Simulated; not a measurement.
K XI, configuration [He] 2s2 2p5.

All-electron calculation, scalar-relativistic Kohn-Sham, revPBE, spin-polarised, spherical densities, finite nucleus; open shells are filled with parallel spins first; Fermi nuclear charge, rms radius 3.4349 fm. Program: a radial shooting solver on a logarithmic mesh with Libxc functionals.

Energy parts (eV):
part                      energy
total                 -15109.495
kinetic                15213.534
electron-nucleus      -33389.108
Hartree                 3780.778
exchange-correlation    -714.699

Orbitals (lengths in bohr, moments of r in powers of bohr; <r^-3> diverges for s and p1/2; r(max) is where P^2 peaks; r(90%) holds 90 % of the orbital's charge):
orbital  occ.  eigenvalue (eV)  <r^-3>  <1/r>  r(90%)   r(max)
1s up       1        -3814.799       -  18.73   0.145  0.05299
1s down     1        -3812.222       -  18.74   0.144  0.05297
2s up       1        -608.7061       -  3.943   0.579   0.3118
2s down     1        -603.9301       -  3.928   0.581   0.3124
2p up       3        -540.8013   169.5  3.853   0.545   0.2550
2p down     2        -535.1946   168.3  3.839   0.548   0.2558

The highest occupied level is 2p down at -535.19 eV. For comparison, the ionisation energy in NIST's Atomic Spectra Database is 566 eV (semi-empirical). In exact Kohn-Sham theory the highest level is minus the ionisation energy, but local and semilocal functionals leave it too shallow, through self-interaction and a potential that decays too fast; potentials with the right tail come closer. The electron density at the nucleus is 5206 e/bohr^3 (large components only). The density falls to 0.001 e/bohr^3 at r = 1.19 bohr. Summed over all electrons, <r^2> = 1.032 bohr^2, which gives a Langevin (diamagnetic) susceptibility term of -0.817 x 10^-6 cm^3/mol.

Time and hardware: the calculation behind this took 0.1 s of wall time on one thread (processor not recorded).
